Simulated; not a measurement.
Program: an electronic-structure code.

The input (input.yaml):

```yaml
crystal:
  periodic: [false, false, false]
  atoms:
    - { symbol: Al, position_ang: [-0.19361, -0.346835, -0.133403] }
    - { symbol: O, position_ang: [-0.901579, -0.394627, 1.387217] }
    - { symbol: Si, position_ang: [-1.349345, -0.425151, 2.955484] }
    - { symbol: H, position_ang: [-2.621495, -1.170699, 3.106515] }
    - { symbol: H, position_ang: [-0.317625, -1.088047, 3.786205] }
    - { symbol: H, position_ang: [-1.551107, 0.953082, 3.461189] }
    - { symbol: O, position_ang: [1.476936, -0.246475, -0.255663] }
    - { symbol: H, position_ang: [2.012997, -0.212982, -1.02769] }
    - { symbol: O, position_ang: [-1.11888, -0.395873, -1.535113] }
    - { symbol: H, position_ang: [-2.049092, -0.451694, -1.658141] }
basis:
  gaussian: { orbitals: def2-SVP }
hamiltonian:
  xc: hf
md:
  timestep: 0.25
  n_steps: 25
  ensemble: nvt_nose_hoover
  temperature: 300.0
  initial_velocities: maxwell_boltzmann
  seed: 292107
  masses: [{ species: Al, mass: 0.0 }]
```

Run as:

```bash
$ dft run input.yaml --threads 1 --pin off --max-ram 2048MiB --backend cpu --events-out ev --progress --plain --runs-dir out
```

Task: What does the program answer?

Result: The program refused the input.

```
Error: invalid value for `md.masses[].mass`: must be finite and > 0; got 0 u
```

The run behind this (10 atoms in its input) lasted 0.02 s of wall time on one thread of Intel Xeon Platinum 8488C (Sapphire Rapids). The host was shared with other jobs. The program was a development build.
